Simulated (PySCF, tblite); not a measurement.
Structures optimised with GFN2-xTB, isolated species. One conformer each, none proved a minimum here. Atom numbers follow the mapped SMILES.

Question: Order the C–F distances, shortest first.
A. C4–F5 in `[CH2:1]=[CH:2][CH2:3][C@H:4]([F:5])[C:6](=[O:7])[Cl:8]` with C1–C2–C3–C4 -121°, C2–C3–C4–F5 -176°, C3–C4–C6–O7 -91°
B. C11–F12 in `[CH:1]#[C:2][C:3]([Cl:4])([Cl:5])[C@@H:6]1[O:7][C:8](=[O:9])[CH:10]=[C:11]1[F:12]` with C2–C3–C6–O7 180°
C. C6–F7 in `[OH:1][C@@H:2]([CH:3]([F:4])[F:5])[C@@H:6]([F:7])[CH2:8][F:9]` with H–O1–C2–C3 -171°, O1–C2–C3–F4 86°, O1–C2–C6–F7 54°, C2–C6–C8–F9 -46°

Answer: B (1.323 Å), A (1.371 Å), C (1.383 Å).

- 1.323 Å: drawn single, vinylic C–F carbon to vinyl fluorine
- 1.371 Å: drawn single, sp3 C–F carbon to alkyl fluorine
- 1.383 Å: drawn single, sp3 C–F carbon to alkyl fluorine

Question: Rank these C–O bonds from shortest to longest.
A. C1–O2 in `[CH3:1][O:2][c:3]1[cH:4][p:5][c:6]([CH3:7])[o:8]1` with C1–O2–C3–C4 180°
B. C3–O4 in `[CH3:1][O:2][c:3]1[o:4][c:5]([CH3:6])[cH:7][p:8]1` with C1–O2–C3–O4 180°
C. C6–O7 in `[CH:1]#[C:2][C:3]([Cl:4])([Cl:5])[C@@H:6]1[O:7][C:8](=[O:9])[CH:10]=[C:11]1[F:12]` with C2–C3–C6–O7 180°
D. C6–O7 in `[CH2:1]=[CH:2][CH2:3][C@H:4]([F:5])[C:6](=[O:7])[Cl:8]` with C1–C2–C3–C4 -121°, C2–C3–C4–F5 -176°, C3–C4–C6–O7 -91°

Answer: D (1.186 Å), B (1.335 Å), C (1.403 Å), A (1.415 Å).

- 1.186 Å: drawn double, acyl halide carbon to carbonyl oxygen
- 1.335 Å: aromatic, aromatic carbon bearing oxygen to furan-type oxygen, in a 5-membered ring
- 1.403 Å: drawn single, ends: sp3 carbon bound to oxygen; ester single-bonded oxygen, in a 5-membered ring
- 1.415 Å: drawn single, methoxy carbon to aryl ether oxygen

Question: Order these C–P–C angles, narrowest first.
A. C3–P8–C7 in `[CH3:1][O:2][c:3]1[o:4][c:5]([CH3:6])[cH:7][p:8]1` with C1–O2–C3–O4 180°
B. C4–P5–C6 in `[CH3:1][O:2][c:3]1[cH:4][p:5][c:6]([CH3:7])[o:8]1` with C1–O2–C3–C4 180°
C. C6–P7–C8 in `[cH:1]1[cH:2][cH:3][c:4](-[c:5]2[cH:6][p-:7][cH:8][p:9]2)[cH:10][cH:11]1` (charge -1) with C3–C4–C5–C6 19°

Answer: A (86.4°), B (88.1°), C (93.3°).

The numbers are calculated, not measured.

Time and hardware: 4 of the runs behind this (inputs of 15 to 18 atoms) took 0.55 to 56 s of wall time each, on one thread of AMD EPYC 7R43 or Arm Neoverse V1 (where recorded). Some hosts were shared, so the times are rough.
